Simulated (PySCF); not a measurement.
NMR data simulated for an unnamed compound:

¹H NMR (600 MHz, computed): δ 4.13 (m, 1H), 3.50 (s, 3H), 3.04 (m, 1H), 2.98 (m, 1H), 2.67 (m, 1H), 1.99 (m, 1H), 1.90 (m, 1H), 1.73 (m, 1H), 1.72 (m, 1H).

¹³C{¹H} NMR (computed): δ 88.9 (CH), 78.5 (CH), 57.0 (CH3), 48.6 (CH), 47.4 (CH), 35.2 (CH2), 34.2 (CH2).

How the numbers were obtained: CAM-B3LYP/pcSseg-1 with gauge-including orbitals, geometry: PBE0-D3(BJ)/def2-SVP, in PySCF 2.14.0 with density-fitted response routines (no solvent, non-relativistic, averaged over atoms made equivalent by symmetry, fast rotation or ring inversion, one computed conformer).

Scale: ¹H (31.33 ppm), ¹³C (182.45 ppm) against TMS (reference shieldings calculated alike).

Task: Which of these does the molecule contain: a methoxy group, a nitrile, an ester, a three-membered ring, a (CH3)2CH unit?

Result: 
- A methoxy group: yes (δC 57.0; δH 3.50 (s)).
- A nitrile: no.
- An ester: no.
- A three-membered ring: yes.
- A (CH3)2CH unit: no.

The data belong to `CO[C@@H]1C[C@H](F)C[C@@H]2O[C@@H]21`, C7H11FO2; they needn't prove each group on their own.

Carbon signals by region: 3 at 50–100 ppm, 4 below 50 ppm.

Splittings by ¹⁹F in the carbon and heteronuclear signals aren't shown, as no couplings were computed. Shifts are as computed, not scaled to solution data. Of 1211 compounds with measured shifts, 218 miss one by over three times the rms of a fit or turn the order of signals round; such compounds aren't used in these exercises. Multiplicities follow the n + 1 count of equivalent neighbours, as no J values were calculated; m marks all less simple cases, F and P coupling included.

Cost: the CAM-B3LYP/pcSseg-1 NMR shielding run behind this (21 atoms in its input) took 86 s of wall time on one thread (processor not recorded).
